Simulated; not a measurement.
Computed with an electronic-structure code on PBE0-D4/def2-TZVP structures; ΔE is electronic, products minus reactants. CCSD(T)/CBS adds triple-zeta CCSD(T) − MP2 to the extrapolated MP2 energy (def2 sets, frozen cores). Functionals use def2-TZVPP. B3LYP here is the variant with VWN-RPA as its local correlation; programs differ in this. Scalar relativity is left out up to krypton.

Reaction (redistribution): `C[BH][ZnH]` + `C#CN[SiH3]` → `C#C[BH][ZnH]` + `CN[SiH3]`

```json
{"level": "CAM-B3LYP-D4", "ΔE (kJ/mol)": "-26.2", "difference from CCSD(T)/CBS": "7.0"}
{"level": "ωB97M-V", "ΔE (kJ/mol)": "-27.3", "difference from CCSD(T)/CBS": "5.9"}
{"level": "PBE0", "ΔE (kJ/mol)": "-24.5", "difference from CCSD(T)/CBS": "8.7"}
{"level": "B3LYP", "ΔE (kJ/mol)": "-30.0", "difference from CCSD(T)/CBS": "3.2"}
{"level": "r2SCAN0", "ΔE (kJ/mol)": "-26.3", "difference from CCSD(T)/CBS": "6.9"}
{"level": "HF/def2-SVP", "ΔE (kJ/mol)": "-28.4", "difference from CCSD(T)/CBS": "4.8"}
{"level": "HF/def2-TZVPP", "ΔE (kJ/mol)": "-33.1", "difference from CCSD(T)/CBS": "0.1"}
{"level": "HF/def2-QZVPP", "ΔE (kJ/mol)": "-33.5", "difference from CCSD(T)/CBS": "-0.3"}
{"level": "MP2/def2-QZVPP", "ΔE (kJ/mol)": "-30.9", "difference from CCSD(T)/CBS": "2.3"}
{"level": "HF/CBS(def2)", "ΔE (kJ/mol)": "-33.6", "difference from CCSD(T)/CBS": "-0.4"}
{"level": "CCSD(T)/CBS", "ΔE (kJ/mol)": "-33.2", "difference from CCSD(T)/CBS": "0"}
```

Largest T1 diagnostic among the species: 0.016.

Leaving LDA and LC-ωPBE aside and taking each functional with its dispersion term where it has one, the values, not all of them listed here, spread over 8.4 kJ/mol, from B97M-V to PBE0-D4. LDA lies +9.4 kJ/mol from PBE without D4.

CCSD(T)/CBS has its own doubt, a few kJ/mol, so smaller differences from it don't rank the levels.

Wall-clock times of runs on species here (7 to 10 atoms): LC-wPBE/def2-TZVPP single point (3 runs), 2.4 to 2.8 s each; PBE0-D4/def2-TZVPP single point (4 runs), 2.5 to 5.5 s each; B3LYP-D4/def2-TZVPP single point (4 runs), 3.5 to 8 s each; wB97M-V/def2-TZVPP single point (4 runs), 8.5 to 17 s each; PBE0-D4/def2-TZVP relaxation (4 runs), 21 to 38 s each; PBE0-D4/def2-TZVP vibrational analysis (4 runs), 92 s to 2.8 min each. They ran on 2 threads of various AMD EPYC and Arm Neoverse processors (where recorded). Some hosts were shared with other jobs. The program was a development build.
